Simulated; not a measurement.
`C[N]([GeH3])[SiH2]F` + `BO[Si](O)(O)O` → `O[Si](O)(O)O[SiH2]F` + `B[N](C)[GeH3]`  (redistribution)

Program: an electronic-structure code. Geometries: PBE0-D4/def2-TZVP. ΔE: electronic, gas phase. CCSD(T)/CBS is the MP2 limit (def2-TZVPP, def2-QZVPP) plus CCSD(T) − MP2 in def2-TZVPP, frozen cores. Functionals use def2-TZVPP. For Ge outer-core shells are correlated without core-valence functions, which leaves a few kJ/mol of doubt a bond. Scalar relativity is left out up to krypton. Each species was taken in one conformer, which may not be the lowest.

```json
{"level": "LDA (SPW92)", "ΔE (kJ/mol)": "-72.4", "difference from CCSD(T)/CBS": "-0.2"}
{"level": "PBE-D4", "ΔE (kJ/mol)": "-68.9", "difference from CCSD(T)/CBS": "3.3"}
{"level": "r2SCAN-D4", "ΔE (kJ/mol)": "-72.4", "difference from CCSD(T)/CBS": "-0.2"}
{"level": "r2SCANh-D4", "ΔE (kJ/mol)": "-72.5", "difference from CCSD(T)/CBS": "-0.3"}
{"level": "ωB97X-V", "ΔE (kJ/mol)": "-68.6", "difference from CCSD(T)/CBS": "3.6"}
{"level": "B2PLYP", "ΔE (kJ/mol)": "-73.1", "difference from CCSD(T)/CBS": "-0.9"}
{"level": "r2SCAN", "ΔE (kJ/mol)": "-72.6", "difference from CCSD(T)/CBS": "-0.4"}
{"level": "MP2/def2-QZVPP", "ΔE (kJ/mol)": "-72.5", "difference from CCSD(T)/CBS": "-0.3"}
{"level": "SCS-MP2/def2-QZVPP", "ΔE (kJ/mol)": "-72.5", "difference from CCSD(T)/CBS": "-0.3"}
{"level": "HF/CBS(def2)", "ΔE (kJ/mol)": "-73.2", "difference from CCSD(T)/CBS": "-1.0"}
{"level": "CCSD(T)/CBS", "ΔE (kJ/mol)": "-72.2", "difference from CCSD(T)/CBS": "0"}
```

Largest T1 diagnostic among the species: 0.013.

Leaving LDA and LC-ωPBE aside and taking each functional with its dispersion term where it has one, the values, not all of them listed here, spread over 6.2 kJ/mol, from B2PLYP to revPBE-D4. At CCSD(T), def2-SVP lies +11.7 kJ/mol from the extrapolated value and def2-TZVPP −0.4 kJ/mol.

CCSD(T)/CBS has its own doubt, a few kJ/mol and more with outer-core shells, so smaller differences from it don't rank the levels.

Wall times of runs on species here (11 to 13 atoms): PBE-D4/def2-TZVPP single point (4 runs), 2.8 to 14 s each on 2 to 4 threads, plus one NVIDIA H100 GPU for 2 of the runs; PBE0-D4/def2-TZVP vibrational analysis (3 runs), 63 s to 3 min each on 2 to 4 threads, plus one NVIDIA H100 GPU for 2 of the runs. They ran on AMD EPYC 7R13 or Arm Neoverse V1 (where recorded). Some hosts and some GPUs were shared with other jobs. The program was a development build.
